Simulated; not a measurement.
A set of 12 reactions (ligand exchange), with CCSD(T)/CBS values in kJ/mol:

```
                                                          reaction      ΔE
               `OC(O)[O][GeH3]` + `OCS` → `OC[S][GeH3]` + `OC(O)O`   -23.7
          `C[SiH2][SiH]1C=N1` + CH₃OH → `CO[SiH]1C=N1` + `C[SiH3]`   -88.1
`[SiH3][SiH2][NH][GeH3]` + `OBF` → `FB[O][GeH3]` + `N[SiH2][SiH3]`   -13.3
   `C[As](C)[SiH3]` + `[SH][GeH3]` → `[SiH3][S][GeH3]` + `C[AsH]C`   -35.8
                     `CB(Cl)O[SiH3]` + NH₃ → `NB(Cl)O[SiH3]` + CH₄   -95.4
        `S[SiH]1[CH2][GeH2]1` + HCl → `Cl[SiH]1[CH2][GeH2]1` + H₂S   -32.7
    `B[SiH](B)CF` + `O[Si](O)(O)O` → `BO[Si](O)(O)O` + `B[SiH2]CF`  -144.2
                         `FC[SiH2]CBr` + H–F → `FC[SiH2]F` + `CBr`  -128.8
       `O[SiH](F)[O][GeH3]` + CH₃SH → `CS[SiH](O)F` + `[OH][GeH3]`    75.9
   `[CH3][Ge]([F])([F])[F]` + NH₃ → `[NH2][Ge]([F])([F])[F]` + CH₄   -11.6
             `ClBB[SeH]` + `OC(F)(F)F` → `FC(F)(F)OBCl` + `B[SeH]`  -127.1
                   `F[CH2][AlH][I]` + HBr → `F[CH2][AlH][Br]` + HI    -7.6
```

Calculated with an electronic-structure code (gas phase, PBE0-D4/def2-TZVP geometries, no zero-point term in ΔE). CBS: MP2 limit from def2 TZ/QZ plus the TZ coupled-cluster correction, frozen cores. This one scheme is used for every species. DFT in def2-TZVPP. B3LYP here is the variant with VWN-RPA as its local correlation; programs differ in this. Elements past krypton have def2 core potentials. For As, Br, Ge, I, Se outer-core shells are correlated without core-valence functions, which leaves a few kJ/mol of doubt a bond. Scalar relativity is left out up to krypton. One conformer a species, not always the lowest.

Task: Give the mean, mean absolute and largest difference (level minus CCSD(T)/CBS, kJ/mol) for: r2SCAN-D4, PBE0-D4, B3LYP-D4, ωB97M-V, B2PLYP, r2SCAN, B3LYP, HF/def2-TZVPP, MP2/def2-TZVPP, HF/def2-QZVPP, MP2/def2-QZVPP, SCS-MP2/def2-QZVPP, MP2/CBS(def2), CCSD/CBS(def2). (Best estimate.)

Result: The calculation gave: 
```csv
level,mean,mean absolute,largest
r2SCAN-D4,-1.9,3.4,-7.8
PBE0-D4,1.5,5.3,14.6
B3LYP-D4,-2.4,3.0,-7.9
ωB97M-V,-3.0,3.4,-8.0
B2PLYP,-4.1,5.2,-14.7
r2SCAN,-2.3,3.6,-10.0
B3LYP,-4.7,5.4,-20.5
HF/def2-TZVPP,-10.6,16.7,-35.6
MP2/def2-TZVPP,-1.8,2.7,-6.5
HF/def2-QZVPP,-11.0,17.7,-37.9
MP2/def2-QZVPP,-1.7,2.3,-6.6
SCS-MP2/def2-QZVPP,-3.3,5.1,-11.2
MP2/CBS(def2),-1.4,2.5,-5.6
CCSD/CBS(def2),-1.1,2.2,-5.6
```

The largest T1 diagnostic in the set is 0.016, for `C[SiH2][SiH]1C=N1` (customary mark 0.02).

CCSD(T)/CBS is a level of theory with its own doubt, and the functionals carry their triple-zeta basis error, so these figures describe this set and don't rank the functionals.

Wall-clock times of runs on species here (2 to 13 atoms): PBE0-D4/def2-TZVPP single point (46 runs), 0.15 to 7.5 s each on 2 to 4 threads; B3LYP-D4/def2-TZVPP single point (46 runs), 0.25 to 11 s each on 2 to 4 threads; wB97M-V/def2-TZVPP single point (46 runs), 0.55 to 20 s each on 2 to 4 threads; CCSD(T)/def2-QZVPP single point (14 runs), 0.75 s to 3.2 min each on 2 to 4 threads, plus one NVIDIA H100 GPU for 2 of the runs; PBE0-D4/def2-TZVP relaxation (46 runs), 0.6 to 77 s each on 2 to 4 threads, plus one NVIDIA H100 GPU for 2 of the runs; PBE0-D4/def2-TZVP vibrational analysis (35 runs), 1.2 s to 4.1 min each on 2 to 4 threads. They ran on various AMD EPYC, Arm Neoverse and Intel Xeon processors (where recorded). Some hosts and some GPUs were shared, so the times are rough. The program was a development build.
